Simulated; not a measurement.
Isolated molecules relaxed with PBE0-D4/def2-TZVP; ΔE leaves out vibrations. CCSD(T)/CBS adds triple-zeta CCSD(T) − MP2 to the extrapolated MP2 energy (def2 sets, frozen cores). DFT in def2-TZVPP. B3LYP here is the variant with VWN-RPA as its local correlation; programs differ in this. HSE06 is defined as in plane-wave codes. def2 core potentials past Kr. For Se, W outer-core shells are correlated without core-valence functions, which leaves a few kJ/mol of doubt a bond. Scalar relativity is left out up to krypton. One conformer a species, not always the lowest.

Consider the substitution at a C–O bond: `C[O][W](=[O])([F])=[S]` + `FB[SeH]` → `C[Se]BF` + `[O]=[W]([OH])([F])=[S]`.

`C[O][W](=[O])([F])=[S]`:

Cartesian coordinates in Å:
```
C -0.309 1.328 -0.831
O -0.324 0.471 0.288
W 0.200 -1.183 0.892
O -1.186 -2.126 1.156
F 1.180 -1.042 2.464
S 1.366 -2.106 -0.635
H 0.438 0.992 -1.553
H -0.067 2.336 -0.489
H -1.298 1.329 -1.293
```

`FB[SeH]`:

Cartesian coordinates in Å:
```
F 1.614 0.417 0.776
B 0.371 0.105 0.459
Se -0.073 -0.062 -1.416
H -0.437 -0.065 1.322
H -1.475 -0.395 -1.142
```

`C[Se]BF`:

Cartesian coordinates in Å:
```
C 0.645 -1.120 -0.246
Se -1.179 -0.521 0.097
B -0.829 1.358 0.305
F -1.836 2.176 0.560
H 1.313 -0.262 -0.212
H 0.924 -1.842 0.518
H 0.682 -1.584 -1.229
H 0.281 1.796 0.207
```

`[O]=[W]([OH])([F])=[S]`:

Cartesian coordinates in Å:
```
O 0.209 -1.585 -1.147
W 0.008 -0.063 -0.433
O -0.627 -0.331 1.300
F -1.178 0.939 -1.443
S 1.896 0.915 -0.362
H -0.308 0.125 2.084
```

```csv
level,ΔE (kJ/mol),difference from CCSD(T)/CBS
PBE-D4,-37.7,0.2
BLYP-D4,-31.3,6.6
PBE0-D4,-37.2,0.7
r2SCAN0-D4,-36.7,1.2
BHLYP-D4,-28.7,9.2
PBE,-38.1,-0.2
revPBE,-38.5,-0.6
B3LYP,-31.3,6.6
HSE06,-37.8,0.1
CAM-B3LYP,-29.2,8.7
LC-ωPBE,-36.1,1.8
CCSD(T)/def2-SVP,-9.6,28.3
HF/def2-TZVPP,-23.3,14.6
CCSD/def2-TZVPP,-34.2,3.7
SCS-MP2/def2-QZVPP,-37.0,0.9
MP2/CBS(def2),-42.5,-4.6
CCSD(T)/CBS,-37.9,0
```

Largest T1 diagnostic among the species: 0.023, so the coupled-cluster value is less sure than usual.

Leaving LDA and LC-ωPBE aside and taking each functional with its dispersion term where it has one, the values, not all of them listed here, spread over 10.3 kJ/mol, from revPBE-D4 to CAM-B3LYP-D4. LDA lies +4.2 kJ/mol from PBE without D4. In def2-TZVPP, CCSD(T) changes the Hartree–Fock value by −11.7 kJ/mol (the triples alone add −0.8 kJ/mol) and MP2 changes it by −16.2 kJ/mol.

CCSD(T)/CBS has its own doubt, a few kJ/mol and more with outer-core shells, so smaller differences from it don't rank the levels.

Wall times of runs on species here (5 to 9 atoms): revPBE-D4/def2-TZVPP single point (4 runs), 1.2 to 3.4 s each; PBE0-D4/def2-TZVPP single point (4 runs), 1.6 to 5.5 s each; CAM-B3LYP-D4/def2-TZVPP single point (4 runs), 1.8 to 6 s each; r2SCAN0-D4/def2-TZVPP single point (4 runs), 3 to 9.5 s each; MP2/def2-QZVPP single point (4 runs), 8 to 34 s each; CCSD(T)/def2-TZVPP single point (4 runs), 20 s to 11 min each. They ran on 2 to 4 threads of Arm Neoverse V1 (where recorded). Some hosts were shared, so the times are rough. The program was a development build.
